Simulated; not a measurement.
Reactions of CH₉N₃Si (`C[Si](N)(N)N`).

Computed with an electronic-structure code on PBE0-D4/def2-TZVP structures; ΔE is electronic, products minus reactants. CCSD(T)/CBS adds triple-zeta CCSD(T) − MP2 to the extrapolated MP2 energy (def2 sets, frozen cores). Double bonds are as drawn, so ΔE can hold a change between cis and trans. DFT in def2-TZVPP. B3LYP here is the variant with VWN-RPA as its local correlation; programs differ in this. def2 core potentials past Kr. For Ga, Ge, I, In, Sb outer-core shells are correlated without core-valence functions, which leaves a few kJ/mol of doubt a bond. Scalar relativity is left out up to krypton. Each species was taken in one conformer, which may not be the lowest.

```
                                                                       reaction  PBE-D4 (kJ/mol)  HF/CBS(def2) (kJ/mol)  MP2/CBS(def2) (kJ/mol)  B3LYP-D4 (kJ/mol)
           `C[Si](N)(N)N` + `[OH][GeH2][I]` → `N[Si](N)(N)O` + `[CH3][GeH2][I]`              -73                    -88                     -87                -79
              `C[Si](N)(N)N` + `CC([SiH3])=S` → `C[Si](N)(N)[SiH3]` + `CC(N)=S`               17                     49                      60                 37
               `C[Si](N)(N)N` + `CO[SiH](N)Cl` → `N[SiH](N)N` + `CN[SiH](Cl)OC`               80                     72                      87                 78
                          `C[Si](N)(N)N` + `CB(C)S` → `C[Si](N)(N)S` + `CB(C)N`              -50                    -44                     -45                -48
`C[Si](N)(N)N` + `[NH2][Ga]([Cl])[Cl]` → `N[Si](N)(N)N` + `[CH3][Ga]([Cl])[Cl]`              -23                    -24                     -23                -26
                       `C[Si](N)(N)N` + `C/C=C/I` → `C/C=C(\C)I` + `N[SiH](N)N`               32                     37                      30                 34
              `C[Si](N)(N)N` + `N[SiH](Cl)BF` → `N[Si](N)(N)Cl` + `C[SiH](N)BF`                6                      4                       7                  6
    `C[Si](N)(N)N` + `[NH2][InH][NH2]` → `C[SiH](N)N` + `[NH2][In]([NH2])[NH2]`               69                     75                      64                 74
                  `C[Si](N)(N)N` + `COC(O)(F)F` → `N[Si](N)(N)F` + `COC(C)(O)F`             -143                   -162                    -168               -156
        `C[Si](N)(N)N` + `[OH][Sb]([F])[F]` → `C[O][Sb]([F])[F]` + `N[SiH](N)N`               97                     84                     104                 92
```

**Question.** Give the CCSD(T)/CBS values in the same order. (Estimate.)

**Answer.** The program gave: -86, 54, 84, -45, -23, 33, 6, 65, -163, 99 kJ/mol.

Largest T1 diagnostic: 0.016, for `CC(N)=S`.

Wall-clock times of runs on species here (5 to 15 atoms): PBE-D4/def2-TZVPP single point (29 runs), 1 to 7 s each on 2 to 4 threads, plus one NVIDIA H100 GPU for 3 of the runs; B3LYP-D4/def2-TZVPP single point (29 runs), 1.5 to 11 s each on 2 to 4 threads, plus one NVIDIA H100 GPU for 3 of the runs; PBE0-D4/def2-TZVP relaxation (29 runs), 7.5 s to 1.9 min each on 2 to 4 threads, plus one NVIDIA H100 GPU for 3 of the runs; PBE0-D4/def2-TZVP vibrational analysis (25 runs), 49 s to 4.6 min each on 2 to 4 threads. They ran on various AMD EPYC, Arm Neoverse and Intel Xeon processors (where recorded). Some hosts and some GPUs were shared, and the program was a development build.
